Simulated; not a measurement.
**Molecular dynamics of CH₆BNS**

Input file:

```yaml
crystal:
  periodic: [false, false, false]
  atoms:
    - { symbol: B, position_ang: [-0.523, 0.2426, -0.1084] }
    - { symbol: "N", position_ang: [0.9293, -0.0894, -1.1244] }
    - { symbol: S, position_ang: [-1.5171, 0.9335, -1.3074] }
    - { symbol: H, position_ang: [0.0771, 0.4738, -1.991] }
    - { symbol: C, position_ang: [-0.4826, -0.155, 1.4006] }
    - { symbol: H, position_ang: [1.7721, 0.4351, -0.9264] }
    - { symbol: H, position_ang: [1.1486, -1.0581, -1.3035] }
    - { symbol: H, position_ang: [-0.3331, -1.2269, 1.5239] }
    - { symbol: H, position_ang: [-1.4059, 0.1067, 1.9119] }
    - { symbol: H, position_ang: [0.3346, 0.3376, 1.9247] }
magnetization:
  spin_polarized: true
basis:
  gaussian: { orbitals: "6-31G" }
hamiltonian:
  xc: blyp
  dispersion: d4
md:
  timestep: 0.5
  n_steps: 150
  ensemble: nve
  temperature: 1000.0
  initial_velocities: maxwell_boltzmann
  seed: 576906
```

Command:

```bash
$ dft run input.yaml --threads 1 --pin off --max-ram 2048MiB --backend cpu --events-out ev --progress --plain --runs-dir out
```

It starts from a rough guess of a transition structure, not a stationary point.

Output, in part (step lines, the closing report, with atoms numbered from 0):

```
md step     0: t =     0.00 fs  T =  1000.0 K  F+E_penalty+E_count = -14133.57498008 eV  E_kin = 1.034080 eV  conserved = -14132.54090009 eV  (26 SCF iters)
[... lines left out ...]
Total energy: -14133.21323366 eV, -519.3860065012 hartree
Atom 0 at    -0.663149     0.299338    -0.232798 Å, force     0.993278    -0.795984     0.711164 eV/Å
Atom 1 at     1.243151    -0.277648    -0.890287 Å, force     0.175341     1.009028    -1.596473 eV/Å
Atom 2 at    -1.808941     1.044431    -1.350784 Å, force     1.317878    -0.807923     1.149963 eV/Å
Atom 3 at     1.622906     0.736151    -1.204488 Å, force    -0.660665    -3.137381     0.683598 eV/Å
Atom 4 at    -0.136096    -0.210488     1.275959 Å, force    -4.036480     1.378966     0.096225 eV/Å
Atom 5 at     1.729359    -0.736808    -0.033177 Å, force    -0.753471     1.048642    -2.197961 eV/Å
Atom 6 at     0.974509    -0.945986    -1.720708 Å, force     1.097874     1.572656     1.790196 eV/Å
Atom 7 at     0.489534    -1.097798     1.400656 Å, force     0.528357     0.240757    -0.201877 eV/Å
Atom 8 at    -1.087014    -0.491864     1.854054 Å, force     0.728940     0.262658    -0.368728 eV/Å
Atom 9 at     0.159198     0.744854     1.789156 Å, force     0.608949    -0.771420    -0.066107 eV/Å
Dipole moment:     1.181996    -0.497065     0.233377 e Å
```

The steps, from the saved trajectory:

```json
{"time (fs)": "0.0", "T (K)": "1000", "potential energy less start (eV)": "0.000", "conserved less start (meV/atom)": "0.00"}
{"time (fs)": "2.5", "T (K)": "1126", "potential energy less start (eV)": "-0.130", "conserved less start (meV/atom)": "0.03"}
{"time (fs)": "5.0", "T (K)": "1021", "potential energy less start (eV)": "-0.028", "conserved less start (meV/atom)": "-0.57"}
{"time (fs)": "7.5", "T (K)": "902", "potential energy less start (eV)": "0.096", "conserved less start (meV/atom)": "-0.54"}
{"time (fs)": "10.0", "T (K)": "824", "potential energy less start (eV)": "0.183", "conserved less start (meV/atom)": "0.07"}
{"time (fs)": "12.5", "T (K)": "864", "potential energy less start (eV)": "0.141", "conserved less start (meV/atom)": "0.06"}
{"time (fs)": "15.0", "T (K)": "1234", "potential energy less start (eV)": "-0.248", "conserved less start (meV/atom)": "-0.66"}
{"time (fs)": "17.5", "T (K)": "820", "potential energy less start (eV)": "0.191", "conserved less start (meV/atom)": "0.48"}
{"time (fs)": "20.0", "T (K)": "1076", "potential energy less start (eV)": "-0.080", "conserved less start (meV/atom)": "-0.16"}
{"time (fs)": "22.5", "T (K)": "795", "potential energy less start (eV)": "0.212", "conserved less start (meV/atom)": "-0.04"}
{"time (fs)": "25.0", "T (K)": "780", "potential energy less start (eV)": "0.229", "conserved less start (meV/atom)": "0.09"}
{"time (fs)": "27.5", "T (K)": "884", "potential energy less start (eV)": "0.116", "conserved less start (meV/atom)": "-0.42"}
{"time (fs)": "30.0", "T (K)": "1089", "potential energy less start (eV)": "-0.097", "conserved less start (meV/atom)": "-0.52"}
{"time (fs)": "32.5", "T (K)": "1146", "potential energy less start (eV)": "-0.153", "conserved less start (meV/atom)": "-0.16"}
{"time (fs)": "35.0", "T (K)": "913", "potential energy less start (eV)": "0.092", "conserved less start (meV/atom)": "0.14"}
{"time (fs)": "37.5", "T (K)": "1185", "potential energy less start (eV)": "-0.197", "conserved less start (meV/atom)": "-0.53"}
{"time (fs)": "40.0", "T (K)": "938", "potential energy less start (eV)": "0.068", "conserved less start (meV/atom)": "0.35"}
{"time (fs)": "42.5", "T (K)": "1336", "potential energy less start (eV)": "-0.351", "conserved less start (meV/atom)": "-0.42"}
{"time (fs)": "45.0", "T (K)": "971", "potential energy less start (eV)": "0.032", "conserved less start (meV/atom)": "0.18"}
{"time (fs)": "47.5", "T (K)": "1216", "potential energy less start (eV)": "-0.228", "conserved less start (meV/atom)": "-0.54"}
{"time (fs)": "50.0", "T (K)": "859", "potential energy less start (eV)": "0.147", "conserved less start (meV/atom)": "0.21"}
{"time (fs)": "52.5", "T (K)": "1217", "potential energy less start (eV)": "-0.230", "conserved less start (meV/atom)": "-0.55"}
{"time (fs)": "55.0", "T (K)": "993", "potential energy less start (eV)": "0.009", "conserved less start (meV/atom)": "0.18"}
{"time (fs)": "57.5", "T (K)": "1287", "potential energy less start (eV)": "-0.302", "conserved less start (meV/atom)": "-0.48"}
{"time (fs)": "60.0", "T (K)": "907", "potential energy less start (eV)": "0.096", "conserved less start (meV/atom)": "-0.01"}
{"time (fs)": "62.5", "T (K)": "913", "potential energy less start (eV)": "0.085", "conserved less start (meV/atom)": "-0.45"}
{"time (fs)": "65.0", "T (K)": "674", "potential energy less start (eV)": "0.338", "conserved less start (meV/atom)": "0.13"}
{"time (fs)": "67.5", "T (K)": "878", "potential energy less start (eV)": "0.125", "conserved less start (meV/atom)": "-0.08"}
{"time (fs)": "70.0", "T (K)": "1014", "potential energy less start (eV)": "-0.018", "conserved less start (meV/atom)": "-0.39"}
{"time (fs)": "72.5", "T (K)": "865", "potential energy less start (eV)": "0.137", "conserved less start (meV/atom)": "-0.30"}
{"time (fs)": "75.0", "T (K)": "650", "potential energy less start (eV)": "0.362", "conserved less start (meV/atom)": "0.00"}
```

The run went to its last step. The conserved energy stayed within 0.89 meV per atom of its start (net change 0.003 meV per atom), so the integration is sound. A run of 0.075 ps of so small a system gives no equilibrium averages. The orbitals stay closed-shell, which can raise the energy where a bond breaks towards radicals; this wasn't checked here. Limits of this set-up: no polarisation functions.

The step under study would form N2–H4 and break B1–N2, S3–H4. These pairs go: N2–H4 1.34 → 1.13 Å, B1–N2 1.80 → 2.10 Å, S3–H4 1.79 → 3.45 Å. In the last frame they stand as after the step (other bonds may differ from the relaxed reactants and products). It ends as CH3BS + H3N. Pairs count as bonded within 1.25 times the sum of covalent radii (0.12 Å more for H–H).

Last frame:

```xyz
10
Properties=species:S:1:pos:R:3
B -0.663 0.299 -0.233
N 1.243 -0.278 -0.890
S -1.809 1.044 -1.351
H 1.623 0.736 -1.204
C -0.136 -0.210 1.276
H 1.729 -0.737 -0.033
H 0.975 -0.946 -1.721
H 0.489 -1.098 1.401
H -1.087 -0.492 1.854
H 0.159 0.745 1.789
```

The run took 5.7 min on 1 thread of Intel(R) Xeon(R) 6975P-C (Granite Rapids), on a shared host, peak memory 0.14 GiB.
